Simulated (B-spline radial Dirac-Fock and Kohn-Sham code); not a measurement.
These are calculated numbers from a B-spline atomic structure program; the model is Dirac-Fock energy differences between relaxed states, corrected for Breit and QED terms. The model has no electron correlation.

**Question.** An atom or ion in its tabulated ground configuration has these computed binding energies (the last is its least bound level). Which is it?

```tsv
level	binding energy (eV)
1s	143414.8
2s	31668.5
2p1/2	30772.6
3s	11564.5
3p3/2	9800.6
3d3/2	9226.8
3d5/2	8958.8
```

**Answer.** Es⁷¹⁺: Z = 99 with 28 electrons, [Ar] 3d10. The hydrogen-like estimate √(E/Ry) = 102.7 for the K level lies 3.7 above Z (screening lowers it, relativity raises it); the outermost level, at 8958.8 eV, fixes the charge.

**Question.** Identify the element and charge state from the binding energies below (tabulated ground configuration; the least bound level is included).

```
level  binding energy (eV)
   1s               5036.5
   2s                636.0
2p1/2                534.1
2p3/2                528.5
   3s                129.5
3p1/2                98.78
3p3/2                98.05
```

**Answer.** Ti⁴⁺: Z = 22 with 18 electrons, [Ne] 3s2 3p6. The hydrogen-like estimate √(E/Ry) = 19.2 for the K level lies 2.8 below Z; the outermost level, at 98.05 eV, fixes the charge.

**Question.** Identify the element and charge state from the binding energies below (tabulated ground configuration; the least bound level is included).

```
level  binding energy (eV)
    K              64040.3
   L1              14488.0
   L2              14037.7
   L3              13034.8
   M1               5901.0
```

**Answer.** Tm⁵⁷⁺: Z = 69 with 12 electrons, [Ne] 3s2. The hydrogen-like estimate √(E/Ry) = 68.6 for the K level lies 0.4 below Z (screening lowers it, relativity raises it); the outermost level, at 5901.0 eV, fixes the charge.

**Question.** An atom or ion in its tabulated ground configuration has these computed binding energies (the last is its least bound level). Which is it?

```tsv
level	binding energy (eV)
L3	14852.6
M1	4946.2
M2	4629.1
M3	4042.1
N2	1511.2
N5	1106.1
O1	727.9
```

**Answer.** At²⁴⁺: Z = 85 with 61 electrons, [Kr] 4d10 4f14 5s1.

**Question.** Identify the element and charge state from the binding energies below (tabulated ground configuration; the least bound level is included).

| level | binding energy (eV) |
| --- | --- |
| K | 52112.8 |
| M4 | 1393.2 |
| M5 | 1360.3 |
| N1 | 521.7 |
| N3 | 407.2 |
| N4 | 274.8 |
| N6,7 | 115.4 |

**Answer.** Tb⁷⁺: Z = 65 with 58 electrons, [Kr] 4d10 4f7 5s2 5p3. The hydrogen-like estimate √(E/Ry) = 61.9 for the K level lies 3.1 below Z (screening lowers it, relativity raises it); the outermost level, at 115.4 eV, fixes the charge.
